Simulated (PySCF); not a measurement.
H$_{5}$AlO$_{2}$Si, singlet, geometry from GFN2-xTB (such geometries of metal compounds can be far from the true shape); BLYP/6-31G, TDA (PySCF).

This input is right and runs as meant.

PySCF was given this input:
```python
from pyscf import gto, scf, dft, tdscf

mol = gto.M(
    atom='''
Al   -0.460103    0.875159    0.823896
H    -1.806423    0.830487    1.479044
O     0.513347    2.145791    1.178671
H     1.060955    2.887040    1.394370
O    -0.106632   -0.398569   -0.208461
Si    0.190798   -1.651893   -1.209139
H    -0.693870   -2.743262   -0.797334
H     1.601999   -2.010003   -1.052689
H    -0.106218   -1.192602   -2.567763
''',
    basis='6-31g',
    charge=0,
    spin=0,
    verbose=4,
)

mf = dft.RKS(mol)
mf.xc = 'blyp'
mf.kernel()
td = mf.TDA()
td.nstates = 5
td.kernel()
td.analyze()
```

It converges to -685.31678 Eh.

Edit:
```diff
 ''',
-    basis='6-31g',
+    basis='sto-3g',
     charge=0,
```

Question: Predict the outcome of the edited job.

Answer: A minimal basis was used for excited states. The run ends without an error and gives excitation energies of 6.84, 6.91, 6.98, 7.05, 7.15 eV, where the correct input gives 6.07, 6.19, 6.31, 6.41, 6.52 eV.

Edit:
```diff
 mf.xc = 'blyp'
+mf.max_cycle = 2
 mf.kernel()
```

Question: What happens when this is run?

Answer: The response ran on an unconverged SCF. The run doesn't converge: `WARN: Ground state SCF is not converged`.

Edit:
```diff
 mf.kernel()
-td = mf.TDA()
+td = mf.TDDFT_TDA()
 td.nstates = 5
```

Question: What happens when this is run?

Answer: The class name is misspelt. The run stops with an error: `AttributeError: 'RKS' object has no attribute 'TDDFT_TDA'`.
